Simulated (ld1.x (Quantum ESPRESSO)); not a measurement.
# Building the RRKJ potential for fluorine (PBE, non-relativistic).

* Element: fluorine
* Generator: ld1.x (Quantum ESPRESSO) 7.5
* Type: norm-conserving RRKJ (Kleinman–Bylander form)
* Functional: PBE
* Relativity: non-relativistic
* Frozen core: [He]
* Valence charge: 7
* Reference configuration: 2s2 2p5
* Partial waves: 2s (bound): rc 0.50 bohr; 2p (bound): rc 1.60 bohr; 3d channel at 0.4 Ry: rc 1.75 bohr
* Local potential: all-electron potential smoothed inside 1.35 bohr (lloc = -1)
* Core correction: none
* rho0: 0.01

All-electron outer shells of the reference configuration (PBE, non-relativistic, ld1.x):

```json
{"shell": "2s", "level (eV)": "-29.82", "outermost node (bohr)": "0.24", "outermost maximum (bohr)": "0.76"}
{"shell": "2p", "level (eV)": "-11.12", "outermost node (bohr)": "–", "outermost maximum (bohr)": "0.71"}
```

Does this generation succeed?

No. ld1.x (Quantum ESPRESSO) 7.5 stopped with "compute_chi: n is too large": the Bessel-function wave could not be built (negative determinant in compute_phi), and the routine for χ then failed on it.

The run behind this lasted 0.05 s of wall time on one thread (processor not recorded).
